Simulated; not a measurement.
CH12N2Si, closed shell: a trajectory.

The input file, in.yaml:

```yaml
crystal:
  periodic: [false, false, false]
  atoms:
    - {symbol: Si, position_ang: [-0.277564, 0.279294, -1.195773]}
    - {symbol: H, position_ang: [-0.082201, -1.352234, -0.609826]}
    - {symbol: H, position_ang: [-0.610817, 1.738392, -1.583750]}
    - {symbol: H, position_ang: [-0.544345, -0.333247, -2.535253]}
    - {symbol: C, position_ang: [1.521151, 0.652754, -0.715578]}
    - {symbol: H, position_ang: [-0.722971, -0.178269, 1.316387]}
    - {symbol: N, position_ang: [-1.547190, 0.335372, 0.143416]}
    - {symbol: H, position_ang: [0.200330, -1.333748, 0.712675]}
    - {symbol: N, position_ang: [0.061910, -0.898565, 1.716705]}
    - {symbol: H, position_ang: [1.538986, 1.259997, 0.197321]}
    - {symbol: H, position_ang: [1.971314, 1.274915, -1.493912]}
    - {symbol: H, position_ang: [2.141253, -0.233924, -0.565705]}
    - {symbol: H, position_ang: [-2.043278, 1.219683, 0.141311]}
    - {symbol: H, position_ang: [-2.227839, -0.409549, 0.029745]}
    - {symbol: H, position_ang: [0.904781, -0.448101, 2.053743]}
    - {symbol: H, position_ang: [-0.283320, -1.572672, 2.388796]}
basis:
  gaussian: {orbitals: def2-SVP}
hamiltonian: {xc: lda}
md: {n_steps: 40, timestep: 0.5, temperature: 300, ensemble: nvt_langevin, seed: 343, friction: 0.002, initial_velocities: maxwell_boltzmann}
```

Command:

```bash
dft run in.yaml --threads 8 --pin off --events-out ev --progress --plain --max-ram 19148MiB
```

The run's output:

```
Functional definition: SPW92
  name "SPW92"
  cite "Dirac, Proc. Camb. Phil. Soc. 26, 376 (1930) doi:10.1017/S0305004100016108"
  cite "Slater, Phys. Rev. 81, 385 (1951) doi:10.1103/PhysRev.81.385"
  cite "Perdew & Wang, Phys. Rev. B 45, 13244 (1992) doi:10.1103/PhysRevB.45.13244"
  exchange = slater_x
  correlation = pw_c
1394 factors; their error is unknown
mean field evaluation 1: about -11997.0050 eV, gradient 9.0e1 eV
mean field evaluation 2: about -11960.6144 eV, gradient 1.4e2 eV
mean field evaluation 4: about -12014.4199 eV, gradient 1.4e1 eV
mean field evaluation 8: about -12014.8323 eV, gradient 3.3e-1 eV
mean field evaluation 16: about -12014.7614 eV, gradient 2.8e-4 eV
mean field -12014.76144287 eV, -441.5343391276 hartree, gradient 2.3e-5 eV, S^2 0.000000; 0 other end points of the search recorded, 0 dependent functions left out
the calculation of the forces begins
reference -12014.76148083 eV, -441.5343405225 hartree; 23, 23 occupied and 97, 97 virtual orbitals, 1394 factors
md step     0: t =     0.00 fs  T =   281.2 K  F+E_penalty+E_count = -12014.76144287 eV  E_kin = 0.581670 eV  (29 SCF iters)
md step     1: t =     0.50 fs  T =   274.8 K  F+E_penalty+E_count = -12014.74694997 eV  E_kin = 0.568430 eV  (31 SCF iters)
md step     2: t =     1.00 fs  T =   255.4 K  F+E_penalty+E_count = -12014.71805803 eV  E_kin = 0.528127 eV  (31 SCF iters)
md step     3: t =     1.50 fs  T =   246.2 K  F+E_penalty+E_count = -12014.68576298 eV  E_kin = 0.509238 eV  (31 SCF iters)
md step     4: t =     2.00 fs  T =   238.6 K  F+E_penalty+E_count = -12014.66105947 eV  E_kin = 0.493519 eV  (31 SCF iters)
md step     5: t =     2.50 fs  T =   235.4 K  F+E_penalty+E_count = -12014.64729146 eV  E_kin = 0.486939 eV  (31 SCF iters)
md step     6: t =     3.00 fs  T =   234.2 K  F+E_penalty+E_count = -12014.64163557 eV  E_kin = 0.484413 eV  (31 SCF iters)
md step     7: t =     3.50 fs  T =   230.1 K  F+E_penalty+E_count = -12014.63955436 eV  E_kin = 0.475952 eV  (31 SCF iters)
md step     8: t =     4.00 fs  T =   233.2 K  F+E_penalty+E_count = -12014.63597818 eV  E_kin = 0.482343 eV  (32 SCF iters)
md step     9: t =     4.50 fs  T =   231.9 K  F+E_penalty+E_count = -12014.62636479 eV  E_kin = 0.479708 eV  (32 SCF iters)
md step    10: t =     5.00 fs  T =   223.0 K  F+E_penalty+E_count = -12014.60870423 eV  E_kin = 0.461284 eV  (31 SCF iters)
md step    11: t =     5.50 fs  T =   212.6 K  F+E_penalty+E_count = -12014.58481285 eV  E_kin = 0.439668 eV  (31 SCF iters)
md step    12: t =     6.00 fs  T =   197.9 K  F+E_penalty+E_count = -12014.55789542 eV  E_kin = 0.409304 eV  (31 SCF iters)
md step    13: t =     6.50 fs  T =   185.2 K  F+E_penalty+E_count = -12014.53157897 eV  E_kin = 0.383075 eV  (31 SCF iters)
md step    14: t =     7.00 fs  T =   174.4 K  F+E_penalty+E_count = -12014.51036208 eV  E_kin = 0.360644 eV  (31 SCF iters)
md step    15: t =     7.50 fs  T =   168.9 K  F+E_penalty+E_count = -12014.49925108 eV  E_kin = 0.349361 eV  (31 SCF iters)
md step    16: t =     8.00 fs  T =   164.3 K  F+E_penalty+E_count = -12014.49998381 eV  E_kin = 0.339753 eV  (31 SCF iters)
md step    17: t =     8.50 fs  T =   173.4 K  F+E_penalty+E_count = -12014.51108279 eV  E_kin = 0.358592 eV  (31 SCF iters)
md step    18: t =     9.00 fs  T =   175.9 K  F+E_penalty+E_count = -12014.52583966 eV  E_kin = 0.363761 eV  (31 SCF iters)
md step    19: t =     9.50 fs  T =   183.0 K  F+E_penalty+E_count = -12014.53610610 eV  E_kin = 0.378452 eV  (32 SCF iters)
md step    20: t =    10.00 fs  T =   184.3 K  F+E_penalty+E_count = -12014.53704569 eV  E_kin = 0.381098 eV  (32 SCF iters)
md step    21: t =    10.50 fs  T =   183.3 K  F+E_penalty+E_count = -12014.52917593 eV  E_kin = 0.379126 eV  (32 SCF iters)
md step    22: t =    11.00 fs  T =   179.2 K  F+E_penalty+E_count = -12014.51785015 eV  E_kin = 0.370600 eV  (31 SCF iters)
md step    23: t =    11.50 fs  T =   175.8 K  F+E_penalty+E_count = -12014.50958657 eV  E_kin = 0.363512 eV  (31 SCF iters)
md step    24: t =    12.00 fs  T =   173.0 K  F+E_penalty+E_count = -12014.50884793 eV  E_kin = 0.357695 eV  (32 SCF iters)
md step    25: t =    12.50 fs  T =   179.1 K  F+E_penalty+E_count = -12014.51806063 eV  E_kin = 0.370504 eV  (32 SCF iters)
md step    26: t =    13.00 fs  T =   186.7 K  F+E_penalty+E_count = -12014.53668895 eV  E_kin = 0.386224 eV  (31 SCF iters)
md step    27: t =    13.50 fs  T =   199.6 K  F+E_penalty+E_count = -12014.56087280 eV  E_kin = 0.412708 eV  (31 SCF iters)
md step    28: t =    14.00 fs  T =   212.6 K  F+E_penalty+E_count = -12014.58474717 eV  E_kin = 0.439703 eV  (30 SCF iters)
md step    29: t =    14.50 fs  T =   220.6 K  F+E_penalty+E_count = -12014.60273828 eV  E_kin = 0.456174 eV  (30 SCF iters)
md step    30: t =    15.00 fs  T =   227.4 K  F+E_penalty+E_count = -12014.61191892 eV  E_kin = 0.470278 eV  (31 SCF iters)
md step    31: t =    15.50 fs  T =   227.7 K  F+E_penalty+E_count = -12014.61250393 eV  E_kin = 0.471006 eV  (30 SCF iters)
md step    32: t =    16.00 fs  T =   228.7 K  F+E_penalty+E_count = -12014.60686162 eV  E_kin = 0.472887 eV  (31 SCF iters)
md step    33: t =    16.50 fs  T =   222.7 K  F+E_penalty+E_count = -12014.59760116 eV  E_kin = 0.460633 eV  (31 SCF iters)
md step    34: t =    17.00 fs  T =   214.3 K  F+E_penalty+E_count = -12014.58699600 eV  E_kin = 0.443192 eV  (30 SCF iters)
md step    35: t =    17.50 fs  T =   213.2 K  F+E_penalty+E_count = -12014.57839988 eV  E_kin = 0.440903 eV  (30 SCF iters)
md step    36: t =    18.00 fs  T =   211.6 K  F+E_penalty+E_count = -12014.57561258 eV  E_kin = 0.437559 eV  (30 SCF iters)
md step    37: t =    18.50 fs  T =   217.6 K  F+E_penalty+E_count = -12014.58061573 eV  E_kin = 0.450034 eV  (30 SCF iters)
md step    38: t =    19.00 fs  T =   223.1 K  F+E_penalty+E_count = -12014.59318952 eV  E_kin = 0.461366 eV  (31 SCF iters)
md step    39: t =    19.50 fs  T =   227.8 K  F+E_penalty+E_count = -12014.61432474 eV  E_kin = 0.471051 eV  (29 SCF iters)
md step    40: t =    20.00 fs  T =   239.1 K  F+E_penalty+E_count = -12014.64249816 eV  E_kin = 0.494491 eV  (30 SCF iters)
Total energy: -12014.64253653 eV, -441.5299694004 hartree
Atom 0 at    -0.274325     0.304091    -1.240632 Å, force    -0.527064     0.720991     0.228877 eV/Å
Atom 1 at    -0.068863    -1.613624    -0.509660 Å, force    -0.039096     0.085131     0.189010 eV/Å
Atom 2 at    -0.605793     1.730072    -1.799979 Å, force     0.140403    -0.368051     0.228847 eV/Å
Atom 3 at    -0.514431    -0.540195    -2.496210 Å, force     0.022692     0.126033     0.406721 eV/Å
Atom 4 at     1.530160     0.512757    -0.639919 Å, force    -0.503677     0.436767    -1.575244 eV/Å
Atom 5 at    -0.758686    -0.163847     1.455974 Å, force    -0.994596     1.135179    -0.407058 eV/Å
Atom 6 at    -1.538735     0.341529     0.147591 Å, force     0.598925    -0.551250    -1.480591 eV/Å
Atom 7 at     0.056597    -1.370957     0.418920 Å, force    -0.009211    -0.206040    -0.640270 eV/Å
Atom 8 at     0.036042    -0.762370     1.686751 Å, force     2.288177    -0.278392     0.344108 eV/Å
Atom 9 at     1.434394     1.024989     0.316784 Å, force     0.233224     0.099628     0.789909 eV/Å
Atom 10 at     2.096371     1.227624    -1.318043 Å, force    -0.433442    -0.563770     0.347767 eV/Å
Atom 11 at     2.019959    -0.473930    -0.617260 Å, force     0.247083    -0.051913     0.353485 eV/Å
Atom 12 at    -2.193633     1.103798     0.076988 Å, force    -0.524428     0.913341    -0.324388 eV/Å
Atom 13 at    -2.097191    -0.520330     0.079820 Å, force    -0.076288    -0.195827     0.057826 eV/Å
Atom 14 at     0.883641    -0.232574     1.924216 Å, force     0.025364     0.167593    -0.112767 eV/Å
Atom 15 at    -0.125941    -1.403563     2.416016 Å, force    -0.448065    -1.469420     1.593767 eV/Å
Dipole moment:    -0.110592    -0.054070     0.723686 e Å

[the SCF lines of later steps are left out]
```

The run took 22 s on 8 CPU threads of an Arm Neoverse V1 (shared host), with 0.7 GiB of host memory at its peak.
